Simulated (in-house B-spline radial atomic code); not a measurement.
**Ionising Ac⁶⁴⁺ with different functionals**

Computed with a B-spline radial code for spherical atoms: scalar-relativistic (spin-free X2C) Hamiltonian, Fermi nucleus of rms radius 5.66974 fm, spin-polarised at highest spin, spherical fractional occupations for the functionals. The ionisation energy is the difference of two self-consistent energies, [Ar] 3d7 → [Ar] 3d6, without Breit or QED terms; ε is the level of the shell that loses the electron (its least bound occupied spin orbital). There is no spin-orbit coupling in this Hamiltonian.

Hybrids are left out here: with spherical fractional occupations of an open shell their exact exchange keeps a self-interaction that integer-occupation calculations don't have.

```
 method      rung  ΔSCF (eV)  -ε(3d) (eV)
   RPBE       GGA          ?            ?
   PW91       GGA          ?            ?
revTPSS  meta-GGA     7318.2       7236.7
   TPSS  meta-GGA     7318.8       7237.1
```

What does PW91 give?

ΔSCF 7321.3 eV, and -ε(3d) = 7239.4 eV.

What does RPBE give?

ΔSCF 7320.2 eV, and -ε(3d) = 7238.4 eV.

How do they compare with the NIST value?

NIST lists 7265 eV ± 24 (tabulated theory, ground level to ground level). Errors run from +53.2 to +56.3 eV. The correlated functionals all miss on the same side by more than they spread, so the cause is common to them (spin-orbit coupling, Breit-QED terms, multiplet and fine-structure energies, or a listed next ion that isn't the cheapest removal here) and closeness doesn't rank the functionals.

Run times: 4 timed runs behind this needed 0.16 to 0.32 s of wall time each, on one thread (processor not recorded).
